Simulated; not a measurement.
Values are calculated unless marked as measured or tabulated.
Q: Level of theory: scalar-relativistic Kohn-Sham, LDA (Slater exchange, VWN5 correlation), spin-polarised, spherical densities, finite nucleus; open shells are filled with parallel spins first (spin-orbit coupling, left out, can overturn this in heavy ions); Fermi nuclear charge, rms radius of each element as measured or else 0.836 A^(1/3) + 0.57 fm (a radial shooting solver on a logarithmic mesh with Libxc functionals). Response by self-consistent Sternheimer equations with the Hartree and adiabatic LDA kernel, the relativistic mass of each level held fixed and spin-orbit coupling left out. For heavy and open-shell atoms this level of theory can miss by tens of per cent. Rank C2+, Cm3+, Bk, Co, Zn2+, Ta (NIST ground configurations) by static dipole polarisability, largest first.

A: Bk 123.8, Ta 77.30, Co 49.21, Cm3+ 8.448, C2+ 4.249, Zn2+ 2.998 bohr^3.

Time and hardware: 6 timed runs behind this took 0.17 to 2.6 s of wall time each (median 1.4 s), on one thread (processor not recorded).
